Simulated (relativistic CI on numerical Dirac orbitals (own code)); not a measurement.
These numbers are calculated, not measured: Dirac-Coulomb-Breit CI, KLI orbitals optimised for each configuration, model QED (radiative potential, 1s self-energy scaled to tabulated hydrogen-like ionisation energies up to Z = 110 and extrapolated), unscaled Slater integrals (own radial code, finite nucleus).

CI space (outside the closed core [Ar] 3d10): 4s²4p⁶4d¹⁰4f¹¹, 4s²4p⁶4d⁹4f¹², 4s²4p⁶4d⁸4f¹³, 4s²4p⁶4d¹⁰4f¹⁰5s, 4s²4p⁶4d¹⁰4f⁹5s², 4s²4p⁵4d¹⁰4f¹², 4s²4p⁶4d¹⁰4f¹⁰5p, 4s²4p⁶4d¹⁰4f⁹5s5p, 4s²4p⁶4d⁹4f¹¹5s, 4s²4p⁶4d¹⁰4f¹⁰5d, 4s²4p⁴4d¹⁰4f¹³, 4s²4p⁶4d⁹4f¹⁰5s², 4s4p⁶4d¹⁰4f¹², 4s²4p⁶4d¹⁰4f⁹5p², 4s²4p⁵4d⁹4f¹³, 4s²4p⁶4d¹⁰4f¹⁰6s, 4p⁶4d¹⁰4f¹³, 4s4p⁶4d⁹4f¹³, 4s4p⁵4d¹⁰4f¹³, 4s4p⁶4d¹⁰4f¹¹5s, 4p⁶4d¹⁰4f¹²5s, 4p⁶4d¹⁰4f¹²5p, 4p⁶4d¹⁰4f¹¹5s². Levels of other configurations are missing.

At this charge energies of transitions that change n are usually good to better than 1 %, and those within a shell (Δn = 0) to a few per cent.

Outline of the computed level scheme of Rg LV. Lowest level of each configuration: 4s²4p⁶4d¹⁰4f¹¹ ⁴I°15/2 at 0.000 eV; 4s²4p⁶4d¹⁰4f¹⁰5s ⁶I17/2 at 464.872 eV.

LS names give the leading component of a level, which can be under half, so a name can repeat, a term be missing and a line seem to break the LS rules.

Run time: the calculation behind this took 15 s on one thread (processor not recorded).
